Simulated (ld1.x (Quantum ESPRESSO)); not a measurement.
**Building the ultrasoft potential for I (BP86, scalar-relativistic).**

ld1.x (Quantum ESPRESSO) 7.5 was run on this input:

```
&input
   title='I', zed=53., rel=1, dft='BP', iswitch=3,
   config='[Kr] 4d10 5s2 5p4',
   nld=3, rlderiv=1.80, eminld=-16.0, emaxld=5.0, deld=0.04
 /
 &inputp
   pseudotype=3, tm=.true., lloc=-1, rcloc=0.95,
   nlcc=.true., rcore=0.90,
   which_augfun='PSQ', rmatch_augfun_nc=.true.,
   file_pseudopw='I.UPF', file_wfcaegen='ae.wfc', file_wfcncgen='nc.wfc', file_beta='beta', file_chi='chi', file_wfcusgen='us.wfc'
 /
6
4S  1  0   2.00   0.00  0.95  1.20  0.0
5S  2  0   2.00   0.00  0.95  1.20  0.0
4P  2  1   6.00   0.00  1.05  1.30  0.0
5P  3  1   4.00   0.00  1.05  1.30  0.0
4D  3  2  10.00   0.00  1.30  1.65  0.0
4D  3  2   0.00  -3.75  1.30  1.65  0.0
 &test
   configts(1)='4s2 4p6 4d10 5s2 5p4'
 /
```

Command:

```bash
ld1.x < I.in > I.out
```

Output (shortened: banner, matrices, multipoles, cross overlaps and the repeated all-electron block are left out):

```
[... start of the log left out ...]
     s(3D/3D) =  1.000000  <r> =   0.2886  <r2> =    0.0986  r(max) =   0.2327
     s(4D/4D) =  1.000000  <r> =   0.9205  <r2> =    0.9920  r(max) =   0.7825
     s(5S/5S) =  1.000000  <r> =   1.9200  <r2> =    4.1599  r(max) =   1.6984
     s(5P/5P) =  1.000000  <r> =   2.3193  <r2> =    6.1235  r(max) =   1.9733

     ------------------------ End of All-electron run ------------------------

     --------------------- Generating US pseudopotential ---------------------

      Generating local potential from pseudized AE potential:
      Matching radius rcloc =   0.9500

      Local pseudo, rcloc= 0.956 Estimated cut-off energy=    26.92 Ry

      Computing core charge for nlcc:

       r > 0.91 : true rho core
       r < 0.91 : rho core = a sin(br)/r    a=   0.40  b=   3.19

      Integrated core pseudo-charge :   0.13
      Wfc-us  4S rcutus= 1.197  Estimated cut-off energy=    38.83 Ry
      Wfc-us  5S rcutus= 1.197  Estimated cut-off energy=    78.55 Ry
      Wfc-us  4P rcutus= 1.290  Estimated cut-off energy=    51.99 Ry
      Wfc-us  5P rcutus= 1.290  Estimated cut-off energy=    96.94 Ry
      Wfc-us  4D rcutus= 1.657  Estimated cut-off energy=    44.71 Ry
      Wfc-us  4D rcutus= 1.657  Estimated cut-off energy=    61.72 Ry

     Q pseudized with Bessel functions
     Expected ecutrho=     396.6644 due to l1=  0   l2=  2

 %%%%%%%%%%%%%%%%%%%%%%%%%%%%%%%%%%%%%%%%%%%%%%%%%%%%%%%%%%%%%%%%%%%%%%%%%%%%%%
     Error in routine chargeps (1):
     negative rho
 %%%%%%%%%%%%%%%%%%%%%%%%%%%%%%%%%%%%%%%%%%%%%%%%%%%%%%%%%%%%%%%%%%%%%%%%%%%%%%

     stopping ...
```

The run stopped because the spherical valence density built from the smooth waves and the augmentation charge turned negative at some radius.

The run took about 0.19 s on one core of a shared server CPU.
